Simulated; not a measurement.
The numbers below are computed, except where a source is named.
Cm LXXVIII, 19 electrons, occupied as [Ar] 3d1 (the NIST ground configuration). Level of theory: scalar-relativistic Kohn-Sham, PBE, spin-unpolarised, spherical densities, point nucleus (a radial shooting solver on a logarithmic mesh with Libxc functionals).

Normalised radial functions P(r) = r R(r), r in bohr:

r             1s       2s      2p
0.001106  3.6382   1.4262  0.0548
0.001362  4.1180   1.6033  0.0761
0.00169   4.6554   1.7959  0.1069
0.002097  5.2233   1.9906  0.1500
0.002603  5.8058   2.1766  0.2100
0.003205  6.3580   2.3328  0.2895
0.003977  6.8895   2.4500  0.4022
0.004936  7.3342   2.4931  0.5556
0.006127  7.6378   2.4262  0.7611
0.007604  7.7398   2.2083  1.0314
0.009362  7.5934   1.8170  1.3637
0.01162   7.1457   1.1896  1.7902
0.01442   6.3864   0.3255  2.2964
0.0179    5.3545  -0.7467  2.8602
0.02204   4.1937  -1.8949  3.4128
0.02735   2.9568  -3.0577  3.9188
0.03394   1.8478  -3.9833  4.2497
0.04212   0.9944  -4.4553  4.2922
0.05186   0.4599  -4.3484  3.9883
0.06437   0.1651  -3.6729  3.3224
0.07989   0.0447  -2.6317  2.4214
0.09915   0.0085  -1.5555  1.4966
0.1221    0.0012  -0.7541  0.7769
0.1515    0.0001  -0.2703  0.3073
0.188     0.0000  -0.0689  0.0891
0.2334    0.0000  -0.0115  0.0176
0.2873    0.0000  -0.0013  0.0024
0.3566    0.0000  -0.0001  0.0002
0.4426    0.0000  0.0000  0.0000

1s: eigenvalue -135728 eV, 0 radial nodes, <r> = 0.0128 bohr, 90 % of the charge inside 0.0238 bohr. 2s: eigenvalue -31095 eV, 1 radial node at r = 0.0155 bohr, <r> = 0.0533 bohr, 90 % of the charge inside 0.0833 bohr. 2p: eigenvalue -26614 eV, 0 radial nodes, <r> = 0.0502 bohr, 90 % of the charge inside 0.0820 bohr.

Time and hardware: the run behind this took 0.08 s (wall time) on one thread (processor not recorded).
